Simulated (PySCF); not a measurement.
## Nuclear quadrupole coupling in `C[CH](C)[AlH-]1[Cl+][AlH2-][Cl+]1`

Species: C3H10Al2Cl2.
Geometry (PBE0-D3(BJ)/def2-SVP, Å), atoms numbered from 1 in this order:
```xyz
17
C3H10Al2Cl2 angstrom
C     -1.984   -1.191    0.812
C     -1.088   -0.423   -0.163
C     -1.166    1.087    0.061
Al     0.744   -1.115   -0.088
Cl     2.093    0.208   -1.445
Al     3.044    1.188    0.421
Cl     1.760   -0.162    1.784
H     -1.670   -1.038    1.859
H     -1.981   -2.277    0.624
H     -3.034   -0.854    0.747
H     -1.438   -0.637   -1.192
H     -0.807    1.366    1.066
H     -0.561    1.649   -0.669
H     -2.204    1.455   -0.023
H      1.257   -2.604   -0.209
H      4.543    0.707    0.517
H      2.499    2.664    0.535
```

Field gradients from the PBE0/pcSseg-1 density (PySCF, non-relativistic), principal values in atomic units, ordered |Vxx| ≤ |Vyy| ≤ |Vzz|:

```csv
atom,Vxx,Vyy,Vzz
Al4,0.3366,0.8132,-1.1497
Cl5,0.4024,0.8652,-1.2676
Al6,0.2710,0.7922,-1.0632
Cl7,0.4027,0.8693,-1.2719
```

**Question.** Find the asymmetry η = (Vxx − Vyy)/Vzz and the couplings χ = eQV/h (234.96 MHz × Q in barn × V in au), with Q(27Al) = 0.1466 b, Q(35Cl) = −0.0817 b.

**Answer.** 
```tsv
atom	environment	nucleus	η	χzz (MHz)	χxx (MHz)	χyy (MHz)
Al4	aluminium bonded to C, 2 Cl and H	27Al	0.41	-39.60	11.59	28.01
Cl5	chlorine bonded to 2 Al	35Cl	0.37	24.33	-7.72	-16.61
Al6	aluminium bonded to 2 Cl and 2 H	27Al	0.49	-36.62	9.33	27.29
Cl7	chlorine bonded to 2 Al	35Cl	0.37	24.42	-7.73	-16.69
```

The tensor is traceless: Vxx + Vyy + Vzz = 0.

**Question.** What is Vzz at Al6 in SI units (1 au = 9.71736 × 10²¹ V/m²)?

**Answer.** -1.0632 au = -10.331 × 10²¹ V/m².

**Question.** And the gradient at the other heavy atoms, for which no coupling is worked out here?

**Answer.** 
```csv
atom,environment,Vzz (au),η
C1,methyl carbon,0.051,0.14
C2,sp3 CH carbon,-0.171,0.16
C3,methyl carbon,0.058,0.05
```

Were the hydrogens deuterons (Q(2H) = 0.00286 b), χzz would run from 75 kHz (H15, H17 and H16) to 195 kHz (H13 and H9).

Isolated species at its PBE0-D3(BJ)/def2-SVP geometry (one conformer only). With so small a basis the couplings can be 20 % off.

These values come from a run that also computed NMR shieldings. The run took 27 s on an x86-64 server with one thread, no GPU, on a shared host.
